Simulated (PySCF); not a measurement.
The PySCF input:
```python
from pyscf import gto, scf, dft

mol = gto.M(
    atom='''
C    -0.01515903   -1.21919119   -0.24620081
C     1.22176268   -0.94216196   -0.24474904
C     1.29338382    0.57718316   -0.19479890
C     0.24647538    1.28980862    0.18217952
C    -1.07919537    0.70105320    0.52124576
C    -1.31864262   -0.71740437   -0.14373502
H     2.13142724   -1.50738160   -0.28876970
H     2.26012098    0.96916819   -0.46559405
H     0.34344149    2.35908445    0.32018135
H    -1.89358271    1.33284049    0.16184182
H    -1.16426677    0.65055858    1.61181948
H    -1.81210227   -0.65192459   -1.11806823
H    -1.95678691   -1.28807024    0.53494007
''',
    basis='sto-3g',
    charge=1,
    verbose=4,
)

mf = dft.RKS(mol)
mf.xc = 'm06'
mf.kernel()
```

**Question.** What Mulliken (on the basis functions themselves) charges in atom order does M06/STO-3G run with PySCF give?

**Answer.** C1 0.24, C2 -0.07, C3 -0.04, C4 -0.04, C5 -0.12, C6 -0.17, H7 0.21, H8 0.16, H9 0.16, H10 0.16, H11 0.15, H12 0.17, H13 0.19

**Question.** What is the computed total energy (M06/STO-3G)?

**Answer.** -229.4119 Eh

**Question.** What nuclear repulsion energy does M06/STO-3G give?

**Answer.** 212.0870 Eh

**Question.** Give the HOMO-LUMO gap at the level M06/STO-3G.

**Answer.** 3.78 eV
